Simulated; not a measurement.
A set of 12 reactions (bond dissociation), with CCSD(T)/CBS values in kJ/mol:

| reaction | ΔE |
| --- | --- |
| SiH₄ → H• + `[SiH3]`• | 404.8 |
| `[F][GeH2][O][GeH3]` → F• + `[GeH2][O][GeH3]`• | 570.9 |
| `CN[Si](N)(F)F` → `C[NH]`• + `N[Si](F)F`• | 490.8 |
| `CO[SiH](Cl)Cl` → `C[O]`• + `Cl[SiH]Cl`• | 524.0 |
| `NBS` → `N[B]S`• + H• | 470.1 |
| `C[Si](C)([SiH3])Cl` → `[CH3]`• + `C[Si]([SiH3])Cl`• | 389.9 |
| `[F][GeH2][I]` → `[F][GeH][I]`• + H• | 370.3 |
| `O[SiH2][S][GeH3]` → `[S][GeH3]`• + `O[SiH2]`• | 406.4 |
| `[OH][In]([SH])[SH]` → `[OH][In][SH]`• + `[SH]`• | 318.7 |
| `O[SiH2][S][GeH3]` → `[GeH3]`• + `O[SiH2][S]`• | 348.6 |
| `NC[SiH](N)N` → `[CH2]N`• + `N[SiH]N`• | 346.3 |
| `C[SiH2][SiH](F)Cl` → `F[SiH]Cl`• + `C[SiH2]`• | 344.7 |

Program: an electronic-structure code. Geometries: PBE0-D4/def2-TZVP. ΔE: electronic, gas phase. CCSD(T)/CBS adds triple-zeta CCSD(T) − MP2 to the extrapolated MP2 energy (def2 sets, frozen cores). Small cases extrapolate CCSD(T) itself. DFT in def2-TZVPP. B3LYP here is the variant with VWN-RPA as its local correlation; programs differ in this. Open shells (•) are unrestricted, without spin–orbit coupling. Spin–orbit coupling would lower the free atoms: a little for F. def2 core potentials past Kr. Bonds to Ge, I, In are less sure, by a few kJ/mol each and by 10 to 20 or more in all where they break to atoms, as the def2 sets lack core-valence functions. Scalar relativity is left out up to krypton. One conformer a species, not always the lowest.

(1) Give the mean, mean absolute and largest difference (level minus CCSD(T)/CBS, kJ/mol) for: B3LYP-D4, ωB97X-V, B2PLYP, PBE, B3LYP, HF/def2-TZVPP, MP2/def2-TZVPP, SCS-MP2/def2-TZVPP, CCSD/def2-TZVPP, CCSD(T)/def2-TZVPP, MP2/def2-QZVPP, SCS-MP2/def2-QZVPP, HF/CBS(def2), MP2/CBS(def2). (An estimate is asked.)

The largest T1 diagnostic in the set is 0.020, for `[OH][In][SH]`• (customary mark 0.045).

CCSD(T)/CBS is a level of theory with its own doubt, and the functionals carry their triple-zeta basis error, so these figures describe this set and don't rank the functionals.

Answers

(1) The calculation gave: 
```json
{"level": "B3LYP-D4", "mean": "-25.4", "mean absolute": "25.4", "largest": "-41.3"}
{"level": "ωB97X-V", "mean": "-5.3", "mean absolute": "6.3", "largest": "-19.2"}
{"level": "B2PLYP", "mean": "-21.8", "mean absolute": "21.8", "largest": "-28.9"}
{"level": "PBE", "mean": "-33.3", "mean absolute": "33.3", "largest": "-60.1"}
{"level": "B3LYP", "mean": "-36.4", "mean absolute": "36.4", "largest": "-57.4"}
{"level": "HF/def2-TZVPP", "mean": "-113.8", "mean absolute": "113.8", "largest": "-164.1"}
{"level": "MP2/def2-TZVPP", "mean": "1.8", "mean absolute": "11.1", "largest": "23.7"}
{"level": "SCS-MP2/def2-TZVPP", "mean": "-1.1", "mean absolute": "4.4", "largest": "11.2"}
{"level": "CCSD/def2-TZVPP", "mean": "-18.0", "mean absolute": "18.0", "largest": "-26.9"}
{"level": "CCSD(T)/def2-TZVPP", "mean": "-11.3", "mean absolute": "11.3", "largest": "-17.6"}
{"level": "MP2/def2-QZVPP", "mean": "8.2", "mean absolute": "14.6", "largest": "32.8"}
{"level": "SCS-MP2/def2-QZVPP", "mean": "6.2", "mean absolute": "6.5", "largest": "21.0"}
{"level": "HF/CBS(def2)", "mean": "-114.2", "mean absolute": "114.2", "largest": "-161.4"}
{"level": "MP2/CBS(def2)", "mean": "13.3", "mean absolute": "17.2", "largest": "38.9"}
```

Wall-clock times of runs on species here (2 to 14 atoms): PBE0-D4/def2-TZVPP single point (31 runs), 0.35 to 9.5 s each on 2 to 4 threads, plus one NVIDIA H100 GPU for one of the runs; B3LYP-D4/def2-TZVPP single point (31 runs), 0.45 to 12 s each on 2 to 4 threads, plus one NVIDIA H100 GPU for one of the runs; CCSD(T)/def2-QZVPP single point (11 runs), 3.4 s to 1.8 min each on 2 threads, plus one NVIDIA H100 GPU for 6 of the runs; MP2/def2-QZVPP single point (20 runs), 6 to 39 s each on 2 to 4 threads, plus one NVIDIA H100 GPU for one of the runs; CCSD(T)/def2-TZVPP single point (31 runs), 1 s to 19 min each on 2 to 4 threads, plus one NVIDIA H100 GPU for 6 of the runs; PBE0-D4/def2-TZVP vibrational analysis (24 runs), 3.1 s to 3.5 min each on 2 to 4 threads. They ran on various AMD EPYC and Arm Neoverse processors (where recorded). Some hosts and some GPUs were shared, so the times are rough. The program was a development build.
